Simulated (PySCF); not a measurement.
How the method moves the HOMO and LUMO of `CB[AsH2]`

Compound: CH6AsB.
Cartesian coordinates in Å at the PBE0-D3(BJ)/def2-SVP level; atoms count from 1:
```xyz
9
CH6AsB angstrom
C     -1.1363   -0.4026   -0.2113
B     -0.0116    0.6056    0.1732
As     1.8980    0.4073   -0.4041
H     -0.8611   -1.1787   -0.9395
H     -2.0642    0.0995   -0.5301
H     -1.3962   -0.9171    0.7359
H     -0.2860    1.6189    0.7781
H      2.0390   -1.0964   -0.2433
H      2.5733    0.7891    0.8993
```

Basis pcSseg-2 throughout (PySCF), one geometry. The structure is a single PBE0-D3(BJ)/def2-SVP conformer in the gas phase; no vibrational or solvent corrections. The calculation is non-relativistic, for arsenic too.

Task: How do the orbital energies, the gap and the dipole change with the method?

Result: 
```
   method                    kind  HOMO (eV)  LUMO (eV)  gap (eV)  μ (D)  SCF cycles
     BLYP                     GGA      -5.98      -2.20      3.78   0.94          13
    B97-D                     GGA      -6.08      -2.18      3.90   1.02          12
     OPBE                     GGA      -6.09      -2.22      3.87   1.04          12
      PBE                     GGA      -6.12      -2.36      3.76   0.99          13
      KT3                     GGA      -6.16      -2.28      3.88   0.93          12
      KT2                     GGA      -6.17      -2.36      3.81   0.96          12
     BP86                     GGA      -6.22      -2.42      3.80   1.01          13
      LDA                     LDA      -6.24      -2.57      3.68   1.06          12
    B97-2           global hybrid      -6.92      -1.41      5.51   1.07          10
    B3LYP           global hybrid      -6.96      -1.62      5.35   1.01          11
     PBE0           global hybrid      -7.16      -1.42      5.74   1.08          10
 mPW1PW91           global hybrid      -7.18      -1.42      5.76   1.07          10
BHandHLYP           global hybrid      -8.07      -0.39      7.69   1.10          11
CAM-B3LYP  range-separated hybrid      -8.41      -0.32      8.09   1.09          11
  wB97X-D  range-separated hybrid      -8.92       0.43      9.34   1.11          12
       HF            Hartree–Fock      -9.48       1.97     11.46   1.26          11
  LC-wPBE  range-separated hybrid      -9.70       0.81     10.51   1.21          13
```

The HOMO spans 3.72 eV, from BLYP down to LC-wPBE, and the gap runs from 3.68 eV (LDA) to 11.46 eV (HF). Over the methods BLYP (0 %), B97-D (0 %), OPBE (0 %), PBE (0 %), KT3 (0 %), KT2 (0 %), BP86 (0 %), LDA (0 %), B97-2 (21 %), B3LYP (20 %), PBE0 (25 %), mPW1PW91 (25 %), BHandHLYP (50 %), HF (100 %), a straight line through the gap against the share of exact exchange rises by 0.77 eV for each 10 % (correlation coefficient 1.000). The dipole ranges from 0.93 D (KT3) to 1.26 D (HF). This basis has no diffuse functions.

The vertical ΔSCF ionisation energy at CAM-B3LYP/def2-SVPD is 9.39 eV; −ε(HOMO) comes closest to it with HF (9.48 eV).

Timing: 14 timed runs behind this (inputs of 9 atoms) needed 10 to 48 s of wall time each (median 22 s), on one thread (processor not recorded). Among them: HF/pcSseg-2 NMR shielding, 10 s; LDA/pcSseg-2 NMR shielding, 18 s; KT3/pcSseg-2 NMR shielding, 21 s; BLYP/pcSseg-2 NMR shielding, 22 s; BHandHLYP/pcSseg-2 NMR shielding, 23 s; LC-wPBE/pcSseg-2 NMR shielding, 48 s. The times give a sense of scale, and aren't a controlled comparison.
